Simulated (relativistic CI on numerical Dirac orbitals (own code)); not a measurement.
# Level scheme of Pu³³⁺

Computed by Dirac-Coulomb-Breit CI, separate exchange-only KLI orbitals for each configuration, model QED, unscaled Slater integrals (own radial code, finite nucleus).

CI space (outside the closed core [Kr] 4d10): 4f14 5s, 4f14 5p, 4f13 5s2, 4f14 5d, 4f14 5f, 4f12 5s 5p2, 4f13 5s 5p, 4f13 5p2, 4f14 5g, 4f12 5s2 5p, 4f12 5s 5d2, 4f13 5p 5d, 4f13 5s 5d, 4f12 5s2 5d, 4f14 6s, 4f14 6p. Levels of other configurations are missing.

```csv
No.,Configuration,Term,J,E (eV),%,Landé g,jj configuration (%)
41,4f13 5p2,2G°,9/2,406.638,68,1.119,4f7/2^7 5p1/2 5p3/2 (97)
42,4f13 5p2,4F°,3/2,414.134,75,0.514,4f5/2^5 4f7/2^8 5p1/2 5p3/2 (99)
43,4f13 5p2,2P°,1/2,416.155,66,0.455,4f5/2^5 4f7/2^8 5p1/2 5p3/2 (96)
44,4f13 5p2,2H°,9/2,416.823,60,0.988,4f5/2^5 4f7/2^8 5p1/2 5p3/2 (96)
45,4f13 5p2,4G°,7/2,416.906,41,1.051,4f5/2^5 4f7/2^8 5p1/2 5p3/2 (99)
46,4f13 5p2,4G°,5/2,417.374,47,0.810,4f5/2^5 4f7/2^8 5p1/2 5p3/2 (98)
47,4f13 5p2,2D°,3/2,418.932,60,0.936,4f5/2^5 4f7/2^8 5p1/2 5p3/2 (96)
48,4f13 5p2,2G°,7/2,419.219,60,0.969,4f5/2^5 4f7/2^8 5p1/2 5p3/2 (96)
49,4f13 5p2,2F°,5/2,419.921,41,1.045,4f5/2^5 4f7/2^8 5p1/2 5p3/2 (94)
50,4f14 5f,2F°,5/2,423.752,97,0.858,5f5/2 (97)
51,4f12 5s2 5p,4G°,11/2,424.642,59,1.195,4f7/2^6 5p1/2 (97)
52,4f12 5s2 5p,2I°,13/2,425.481,44,1.114,4f7/2^6 5p1/2 (97)
53,4f12 5s2 5p,2F°,7/2,426.553,32,1.191,4f7/2^6 5p1/2 (100)
54,4f12 5s2 5p,2G°,9/2,427.124,35,1.085,4f7/2^6 5p1/2 (100)
55,4f14 5f,2F°,7/2,427.631,99,1.140,5f7/2 (99)
56,4f12 5s2 5p,2D°,3/2,432.504,39,1.081,4f7/2^6 5p1/2 (96)
57,4f12 5s2 5p,2F°,5/2,432.796,46,0.950,4f7/2^6 5p1/2 (96)
58,4f12 5s2 5p,4I°,11/2,437.510,53,0.992,4f5/2^5 4f7/2^7 5p1/2 (100)
59,4f12 5s2 5p,4G°,9/2,437.744,33,1.047,4f5/2^5 4f7/2^7 5p1/2 (99)
60,4f12 5s2 5p,4G°,7/2,439.299,30,1.028,4f5/2^5 4f7/2^7 5p1/2 (99)
61,4f12 5s2 5p,2H°,9/2,439.881,33,1.001,4f5/2^5 4f7/2^7 5p1/2 (98)
62,4f12 5s2 5p,4F°,5/2,440.109,39,1.131,4f5/2^5 4f7/2^7 5p1/2 (97)
63,4f12 5s2 5p,2F°,7/2,440.869,30,1.061,4f5/2^5 4f7/2^7 5p1/2 (98)
64,4f13 5s 5d,4P°,5/2,441.715,64,1.481,4f7/2^7 5s 5d3/2 (95)
65,4f12 5s2 5p,2P°,1/2,442.090,47,0.666,4f7/2^6 5p1/2 (93)
66,4f13 5s 5d,2H°,9/2,443.806,49,0.966,4f7/2^7 5s 5d3/2 (99)
67,4f13 5s 5d,2P°,3/2,444.782,19,1.240,4f7/2^7 5s 5d3/2 (49)
68,4f13 5s 5d,4F°,7/2,445.019,38,1.198,4f7/2^7 5s 5d3/2 (99)
69,4f13 5s 5d,4H°,11/2,445.208,42,1.117,4f7/2^7 5s 5d3/2 (81)
70,4f12 5s2 5p,4D°,3/2,445.593,17,1.194,4f5/2^5 4f7/2^7 5p1/2 (51)
71,4f12 5s2 5p,4G°,5/2,445.654,25,1.050,4f5/2^5 4f7/2^7 5p1/2 (78)
72,4f12 5s2 5p,2K°,13/2,446.778,71,0.972,4f5/2^5 4f7/2^7 5p1/2 (97)
73,4f13 5s 5d,2F°,5/2,447.546,27,1.039,4f7/2^7 5s 5d3/2 (81)
74,4f13 5s 5d,4F°,9/2,447.694,32,1.170,4f7/2^7 5s 5d3/2 (92)
75,4f12 5s2 5p,2H°,11/2,447.793,54,1.049,4f5/2^5 4f7/2^7 5p1/2 (84)
76,4f13 5s 5d,2G°,7/2,448.157,36,1.042,4f7/2^7 5s 5d3/2 (91)
77,4f12 5s2 5p,4P°,1/2,448.404,53,1.799,4f5/2^5 4f7/2^7 5p1/2 (100)
78,4f12 5s2 5p,4D°,3/2,450.020,46,1.247,4f5/2^5 4f7/2^7 5p1/2 (96)
79,4f12 5s2 5p,4I°,9/2,451.203,48,0.847,4f5/2^4 4f7/2^8 5p1/2 (99)
80,4f12 5s2 5p,2G°,7/2,453.043,40,0.895,4f5/2^4 4f7/2^8 5p1/2 (96)
81,4f13 5s 5d,4H°,7/2,456.071,81,0.713,4f5/2^5 4f7/2^8 5s 5d3/2 (96)
82,4f13 5s 5d,2D°,3/2,457.128,31,1.200,4f5/2^5 4f7/2^8 5s 5d3/2 (80)
83,4f12 5s2 5p,2F°,5/2,457.152,42,0.938,4f5/2^4 4f7/2^8 5p1/2 (88)
84,4f13 5s 5d,4F°,3/2,457.633,25,0.896,4f5/2^4 4f7/2^8 5p1/2 (57)
85,4f13 5s 5d,4D°,1/2,458.171,53,0.848,4f5/2^5 4f7/2^8 5s 5d3/2 (58)
86,4f13 5s 5d,4H°,13/2,458.189,100,1.227,4f7/2^7 5s 5d5/2 (100)
87,4f13 5s 5d,2D°,5/2,458.559,27,0.932,4f5/2^5 4f7/2^8 5s 5d3/2 (97)
88,4f13 5s 5d,2H°,9/2,458.937,42,0.981,4f5/2^5 4f7/2^8 5s 5d3/2 (88)
89,4f13 5s 5d,4F°,3/2,459.193,38,0.919,4f5/2^5 4f7/2^8 5s 5d3/2 (34)
90,4f13 5s 5d,4D°,5/2,460.062,28,1.089,4f7/2^7 5s 5d5/2 (67)
91,4f13 5s 5d,2D°,5/2,460.883,45,0.948,4f5/2^5 4f7/2^8 5s 5d3/2 (64)
92,4f13 5s 5d,2D°,3/2,461.163,53,1.001,4f7/2^7 5s 5d5/2 (65)
93,4f13 5s 5d,4D°,7/2,461.178,34,1.144,4f7/2^7 5s 5d5/2 (60)
94,4f13 5s 5d,4G°,11/2,461.367,72,1.221,4f7/2^7 5s 5d5/2 (99)
95,4f13 5s 5d,4F°,9/2,461.495,48,1.216,4f7/2^7 5s 5d5/2 (94)
96,4f13 5s 5d,2F°,7/2,462.092,63,1.094,4f5/2^5 4f7/2^8 5s 5d3/2 (56)
97,4f13 5s 5d,2P°,1/2,463.630,92,0.657,4f7/2^7 5s 5d5/2 (60)
98,4f13 5s 5d,2H°,11/2,464.088,70,1.122,4f7/2^7 5s 5d5/2 (89)
99,4f13 5s 5d,2D°,5/2,465.485,57,1.100,4f7/2^7 5s 5d5/2 (89)
100,4f13 5s 5d,2P°,3/2,465.936,82,1.272,4f7/2^7 5s 5d5/2 (74)
101,4f13 5s 5d,2F°,7/2,466.037,63,1.115,4f7/2^7 5s 5d5/2 (88)
102,4f13 5s 5d,2G°,9/2,466.500,65,1.107,4f7/2^7 5s 5d5/2 (86)
103,4f13 5s 5d,4P°,1/2,469.898,70,1.938,4f5/2^5 4f7/2^8 5s 5d5/2 (97)
104,4f12 5s2 5p,2P°,1/2,470.932,73,0.651,4f5/2^4 4f7/2^8 5p1/2 (91)
105,4f13 5s 5d,4D°,3/2,472.024,51,1.218,4f5/2^5 4f7/2^8 5s 5d5/2 (96)
106,4f13 5s 5d,2H°,11/2,472.680,61,1.114,4f5/2^5 4f7/2^8 5s 5d5/2 (99)
107,4f13 5s 5d,4D°,5/2,473.351,35,1.147,4f5/2^5 4f7/2^8 5s 5d5/2 (99)
108,4f13 5s 5d,4F°,7/2,474.449,34,1.120,4f5/2^5 4f7/2^8 5s 5d5/2 (99)
109,4f13 5s 5d,4G°,9/2,474.546,34,1.092,4f5/2^5 4f7/2^8 5s 5d5/2 (98)
110,4f14 6s,2S,1/2,475.117,100,2.000,6s (100)
```

Energies count from the lowest computed level; ° marks odd parity. Filled j subshells are mostly left out of the jj labels.

The mean weight of the leading LS term, summed over parents, in these 70 levels is 51 %, and that of the leading jj configuration (from the same eigenvectors) 88 %, so the LS labels are nominal.

At this charge energies of transitions that change n are usually good to better than 1 %, and those within a shell (Δn = 0) to a few per cent.

LS names give the leading component of a level, which can be under half, so a name can repeat, a term be missing and a line seem to break the LS rules.

Time and hardware: the run behind this took 1.7 s (wall time) on one thread (processor not recorded).
